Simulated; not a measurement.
All-electron atom: Am II in [Rn] 5f7 6d1 (not the ground configuration).

Calculated with a radial shooting solver on a logarithmic mesh with Libxc functionals: scalar-relativistic Kohn-Sham, BLYP, spin-unpolarised, spherical densities, finite nucleus; Fermi nuclear charge, rms radius 5.9048 fm.

Energy parts (hartree):
| part | energy |
|---|---|
| total | -30367.0654 |
| kinetic | 36158.4956 |
| electron-nucleus | -77262.0000 |
| Hartree | 11237.7737 |
| exchange-correlation | -501.3347 |

Orbitals (lengths in bohr, moments of r in powers of bohr; r(max) is where P^2 peaks):
orbital,occ.,eigenvalue (hartree),r(max),<r^4>
1s,2,-4608.921,0.007663,1.649e-07
2s,2,-872.7081,0.04596,0.00002222
2p,6,-717.2403,0.03962,0.00002088
3s,2,-222.7441,0.1303,0.0007820
3p,6,-179.8994,0.1339,0.0009549
3d,10,-144.4145,0.1096,0.0007403
4s,2,-57.91516,0.2896,0.01554
4p,6,-43.93060,0.3111,0.02190
4d,10,-30.44722,0.3138,0.02724
4f,14,-16.38719,0.2708,0.02976
5s,2,-13.14286,0.5966,0.2684
5p,6,-8.74400,0.6644,0.4468
5d,10,-4.27348,0.7466,0.8987
5f,7,-0.28170,0.9567,15.18
6s,2,-2.05146,1.264,6.708
6p,6,-1.03088,1.529,18.25
6d,1,-0.22401,2.403,275.0

The highest occupied level is 6d at -6.095 eV. Summed over all electrons, <r^2> = 70.24 bohr^2, which gives a Langevin (diamagnetic) susceptibility term of -55.6 x 10^-6 cm^3/mol. The electron density at the nucleus is 8.756e+06 e/bohr^3 (large components only).

Run on one thread of a shared host, so times are rough (Arm Neoverse V2): 0.18 s of CPU time, 0.18 s wall, 16 iterations on 2360 mesh points.
